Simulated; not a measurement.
Reactions of C$_{8}$H$_{18}$O, SMILES `CCCCCCCCO`.

Isolated molecules relaxed with PBE0-D4/def2-TZVP; ΔE leaves out vibrations. CBS: MP2 limit from def2 TZ/QZ plus the TZ coupled-cluster correction, frozen cores. This one scheme is used for every species. Each species was taken in one conformer, which may not be the lowest.

| reaction | HF/CBS(def2) (kcal/mol) | CCSD(T)/CBS(def2) (kcal/mol) |
| --- | --- | --- |
| `CCCCCCCCO` + CH₄ → `CCCCCO` + `CCCC` | -0.7 | 1.7 |
| `CCCCCCCCO` + `CCC` → `CCCCCCCCCCO` + CH₄ | 3.0 | -1.7 |
| `CCCCCCCCO` + `C=C` → `C=CCCCCC` + `CCCO` | -2.7 | -2.8 |
| `CCCCCCCCO` → `CCCCOCCCC` | 4.6 | 8.0 |
| `CCCCCCCCO` + `CCO` → `CCCOCC` + `CCCCCO` | 4.2 | 7.3 |
| `CCCCCCCCO` + H₂ → `CCCCCCCC` + H₂O | -27.3 | -26.1 |
| `CCCCCCCCO` + H₂ → `CCCCCCC` + CH₃OH | -18.4 | -11.7 |
| `CCCCCCCCO` + `CCS` → `CCCSCC` + `CCCCCO` | 1.2 | -0.2 |
| `CCCCCCCCO` + H–F → `OCCCF` + `CCCCC` | 1.4 | 10.3 |
| `CCCCCCCCO` + H₂S → `CCCCCS` + `CCCO` | 0.9 | 1.6 |

Largest T1 diagnostic: 0.011, for `C=C`.

Wall times of runs on species here: PBE0-D4/def2-TZVP vibrational analysis (12 runs), 0.15 s to 3.1 min each. They ran on 2 to 4 threads of AMD EPYC 7R13 or Intel Xeon Platinum 8259CL (where recorded). Some shared hosts; development build.
